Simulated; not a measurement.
Relaxed structures of C2H5BN (charge -1), closed shell (PBE0-D4/def2-TZVPD; forces vanish, vibrations not checked; lower isomers may exist, and structures with a doubtful reference or unclear bonds are left out; Å). Basis: def2-TZVPPD; cores frozen in the correlated methods.

Question: Rank them by CCSD(T) energy, lowest first, and give each one's height above the lowest. Links in brackets join atoms within 1.22 times the sum of their covalent radii (1.1 for two metals). (Judge from chemistry; the value comes from the calculation.)
A.
C₂H₅BN ([BH][C][CH2][NH2]), total charge -1
```
9
angstrom
B -0.1919 0.3476 2.0984
C -0.0555 -0.1759 0.8901
C 0.0901 -0.6775 -0.4673
N 0.0904 0.3621 -1.5386
H -0.7611 0.8974 -1.3816
H 0.8144 1.0217 -1.2608
H -0.7124 -1.3826 -0.7401
H 1.0258 -1.2440 -0.6051
H -0.3133 0.8033 3.1863
```
B.
C₂H₅BN ([CH][N]1[BH2][CH2]1), total charge -1
```
9
angstrom
B -0.1345 0.6212 -0.8144
C -0.3185 -0.1138 1.8435
C 0.4848 -0.8216 -0.4365
N -0.1231 0.0127 0.5772
H 0.6245 1.5531 -1.0073
H -1.2114 0.6673 -1.3797
H -0.0559 -1.7492 -0.6304
H 1.5573 -0.9712 -0.3031
H -0.8389 0.8294 2.1616
```
C.
C₂H₅BN ([NH][B]1[CH2][CH2]1), total charge -1
```
9
angstrom
B -0.1353 -0.0312 0.7427
C -0.1219 0.5571 -0.7236
C 0.4980 -0.8491 -0.4351
N -0.4318 0.0269 2.0651
H 0.5825 1.3340 -1.0271
H -1.0154 0.5633 -1.3512
H -0.0189 -1.6971 -0.8884
H 1.5791 -0.9263 -0.5651
H -0.9013 0.9026 2.2958
```
D.
C₂H₅BN ([NH][C]1[BH2][CH2]1), total charge -1
```
9
angstrom
B -0.1474 0.6465 -0.8112
C -0.1400 0.0308 0.6160
C 0.4842 -0.8319 -0.4090
N -0.3376 -0.0870 1.8726
H 0.6353 1.5478 -1.0585
H -1.1974 0.6637 -1.4308
H -0.0473 -1.7537 -0.6543
H 1.5634 -0.9766 -0.3272
H -0.8133 0.7604 2.2025
```

Answer: By the calculation: C (0.00 kcal/mol), D (13.77 kcal/mol), A (33.74 kcal/mol), B (37.17 kcal/mol). Heights count from the lowest.

No T1 diagnostic of these runs exceeds 0.016.

For scale, one of the runs: CCSD(T)/def2-TZVPPD, 233 basis functions, launched by `dft run in.yaml --threads 2 --pin off --events-out ev --progress --plain --max-ram 4352MiB`. Hardware: 2 CPU threads of an Intel Xeon 6975P-C, shared host. Wall time 110 s; peak host memory 2 GiB.
